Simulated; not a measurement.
The numbers below are computed, except where a source is named.
All-electron atom: At V in [Hg] 6p1 (the NIST ground configuration). Code: a radial shooting solver on a logarithmic mesh with Libxc functionals. Model: scalar-relativistic Kohn-Sham, r2SCAN, spin-polarised, spherical densities, finite nucleus; open shells are filled with parallel spins first (spin-orbit coupling, left out, can overturn this in heavy ions); meta-GGA in the generalised Kohn-Sham scheme; Fermi nuclear charge, rms radius 5.5391 fm.

Normalised radial functions P(r) = r R(r), r in bohr:

r           5p up
0.003332   0.0246
0.004551   0.0401
0.006218   0.0645
0.008495   0.1014
0.0116     0.1539
0.01598    0.2234
0.02183    0.2959
0.02983    0.3440
0.04075    0.3156
0.05567    0.1534
0.07666   -0.1525
0.1047    -0.4371
0.1431    -0.4193
0.1955     0.0538
0.2692     0.6284
0.3678     0.5519
0.5024    -0.2925
0.6864    -1.1210
0.9377    -1.1903
1.291     -0.6700
1.764     -0.2167
2.41      -0.0378
3.293     -0.0030
4.498     -0.0001
6.195     0.0000
8.463     0.0000
11.56     0.0000

5p up: eigenvalue -161.72 eV, 3 radial nodes at r = 0.0662, 0.190, 0.458 bohr, <r> = 0.895 bohr, 90 % of the charge inside 1.28 bohr.

The run behind this took 0.25 s of wall time on one thread of AMD EPYC 7R43. The host was shared with other jobs, which can slow a run.
